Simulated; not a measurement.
Problem. Successive ionisation energies (eV) of one element, from differences of total energies of ions in their ground configurations, starting at charge 66: 5052.0, 5297.3, 5384.9, 8500.8, 8683.7, 8868.0, 9053.8, 9240.9, 9429.3, 9891.8, 10090.5, 10290.5, 10491.8, 11045.2, 11216.8, 11388.7, 11560.7, 13145.0, 13341.4, 13771.9, 13950.9, 28450. All-electron calculation, Dirac Kohn-Sham, PBE, spin-unpolarised, spherical densities, finite nucleus; open shells fill j = l - 1/2 first; Fermi nuclear charge, rms radius 5.82 fm (estimated from 0.836 A^(1/3) + 0.57 fm). Program: a radial shooting solver on a logarithmic mesh with Libxc functionals. Which element is it?

Solution. Berkelium (Z = 97). The first species listed is Bk66+ in [Ar] 3d10 4s2 4p1, the last Bk87+ in [Ne].

Time and hardware: 23 timed runs behind this needed 0.04 to 0.09 s of wall time each (median 0.07 s), on one thread (processor not recorded).
